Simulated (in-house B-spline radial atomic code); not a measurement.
Atomic self-consistent-field run: Po⁷⁺. Level of theory: scalar-relativistic (X2C) Hartree-Fock, spin-polarised, averaged over the determinants with the given up and down occupations, Fermi nucleus of rms radius 5.5628 fm; calculated with a B-spline radial code for spherical atoms.

Command:
```bash
python run_scf.py task.json out
```
Settings (nuclear radius in fm, mass in u):
```
Z                84
configuration    [Xe] 4f14 5d9
hamiltonian      x2c
method           hf
spin_polarised   True
nucleus          fermi
rms_radius       5.5628
atomic_mass      208.98243
speed_of_light   137.035999084
```

Output (hartree, bohr):
```
 radial grid: 66 intervals, B-splines of order 8, outer radius 18.8312 bohr

 iter        energy (Eh)    residual
    1      -22171.053456    9.69e-01
    2      -22178.797410    2.47e-01
    3      -22179.898254    8.12e-02
    4      -22179.961734    3.10e-02
    5      -22179.970506    5.90e-03
    6      -22179.970987    2.14e-03
    7      -22179.971046    8.93e-05
    8      -22179.971046    2.61e-05
    9      -22179.971046    4.51e-06
   10      -22179.971046    5.40e-07

 total energy                    -22179.97105
 kinetic                           26057.9592
 electron-nucleus                 -56102.5494
 electron-electron                  7864.6191

 orbital      occ     eigenvalue          <r>       <r^2>       <1/r>       r_max
 1s up      1.000     -3444.1451    0.0146499 0.000305531     118.542    0.008456
 1s down    1.000     -3444.1452    0.0146498 0.000305531     118.542    0.008456
 2s up      1.000      -630.2756    0.0644157  0.00498343     28.0367     0.05501
 2s down    1.000      -630.2657    0.0644154  0.00498339      28.037     0.05501
 2p up      3.000      -541.0911     0.058976  0.00427435     21.9572     0.04549
 2p down    3.000      -541.0806    0.0589754  0.00427427     21.9574     0.04549
 3s up      1.000      -158.2816     0.167827   0.0323803     10.0204      0.1558
 3s down    1.000      -158.2780     0.167823   0.0323786     10.0206      0.1558
 3p up      3.000      -132.3940     0.169891   0.0336089     8.42982      0.1559
 3p down    3.000      -132.3896     0.169886   0.0336064     8.43002      0.1559
 3d up      5.000      -105.3141     0.155124   0.0281739     7.72669      0.1275
 3d down    5.000      -105.3045     0.155133   0.0281769     7.72626      0.1275
 4s up      1.000       -40.8818     0.369772    0.154367     4.17341        0.35
 4s down    1.000       -40.8695     0.369802    0.154387     4.17266      0.3501
 4p up      3.000       -32.2207     0.393055    0.175618     3.60808      0.3686
 4p down    3.000       -32.2083     0.393078    0.175624      3.6074      0.3686
 4d up      5.000       -21.9475     0.412869     0.19656     3.21127       0.375
 4d down    5.000       -21.9288     0.413299    0.197013     3.20807      0.3752
 5s up      1.000       -10.5425     0.816136    0.744166     1.71153      0.7584
 5s down    1.000       -10.4636     0.814408    0.741123     1.71699      0.7572
 5p up      3.000        -7.9598      0.91239    0.933204     1.46463      0.8372
 5p down    3.000        -7.8521     0.911169    0.930999     1.46784       0.836
 4f up      7.000       -10.7446     0.427211     0.21652     2.81793      0.3358
 4f down    7.000       -10.7335     0.426745    0.215911     2.81974      0.3358
 5d up      5.000        -4.7789      1.10543     1.38378     1.17471      0.9787
 5d down    4.000        -4.7247      1.10768     1.39082     1.17477      0.9793
```


One-electron X2C: radii and densities carry no picture-change correction, so inner-shell <1/r> comes out high (for 1s by about 2 % at Z = 33, 5 % at 54, 10 % at 75, 30 % at 118) and <r> low.

Time and hardware: a run of the calculation behind this took 0.54 s of wall time on one thread (processor not recorded).
